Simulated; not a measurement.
Reactions of `O[SiH]1[CH2][GeH2]1`.

Gas-phase electronic energies from the program, PBE0-D4/def2-TZVP geometries. CBS: MP2 limit from def2 TZ/QZ plus the TZ coupled-cluster correction, frozen cores. This one scheme is used for every species, atoms too. For atomizations the MP2-based limit and the directly extrapolated one differ by several kJ/mol either way, and by 10 to 25 for some Ge, Se and Sn compounds, so smaller differences from it don't rank the levels. No spin–orbit coupling; open shells (•) take unrestricted orbitals. Spin–orbit coupling would lower the free atoms: a little for C, O, Si; clearly for Ge. Bonds to Ge, Mg are less sure, by a few kJ/mol each and by 10 to 20 or more in all where they break to atoms, as the def2 sets lack core-valence functions. Scalar relativity is left out up to krypton. Each species was taken in one conformer, which may not be the lowest.

(1) Order these by ΔE at CCSD(T)/CBS, lowest first. (Best estimate.)
A. `O[SiH]1[CH2][GeH2]1` + H₂S → `S[SiH]1[CH2][GeH2]1` + H₂O
B. `O[SiH]1[CH2][GeH2]1` → `[CH2]1[SiH2][O][GeH2]1`
C. `O[SiH]1[CH2][GeH2]1` + H₂ → `[CH2]1[SiH2][GeH2]1` + H₂O
D. `O[SiH]1[CH2][GeH2]1` + `C[SiH2]C(N)F` → `F[SiH]1[CH2][GeH2]1` + `C[SiH2]C(N)O`
E. `O[SiH]1[CH2][GeH2]1` + H–F → `F[SiH]1[CH2][GeH2]1` + H₂O
F. `O[SiH]1[CH2][GeH2]1` + CH₄ → `C[SiH]1[CH2][GeH2]1` + H₂O
G. `O[SiH]1[CH2][GeH2]1` + `C[CH2][Mg][Cl]` → `Cl[SiH]1[CH2][GeH2]1` + `C[CH2][Mg][OH]`
H. `O[SiH]1[CH2][GeH2]1` → C• + Ge• + 6 H• + O• + Si•

Largest T1 diagnostic: 0.012, for `F[SiH]1[CH2][GeH2]1`.

Answers

(1) B (-114.3 kJ/mol), E (-38.1 kJ/mol), D (-23.6 kJ/mol), A (+21.0 kJ/mol), C (+60.6 kJ/mol), G (+72.8 kJ/mol), F (+84.0 kJ/mol), H (+3342.2 kJ/mol).

Wall times of runs on species here (2 to 14 atoms): PBE0-D4/def2-TZVP relaxation (16 runs), 0.15 to 35 s each; PBE0-D4/def2-TZVP vibrational analysis (11 runs), 0.15 s to 3.3 min each. They ran on 2 to 4 threads of various Arm Neoverse and Intel Xeon processors (where recorded). Some hosts were shared with other jobs. The program was a development build.
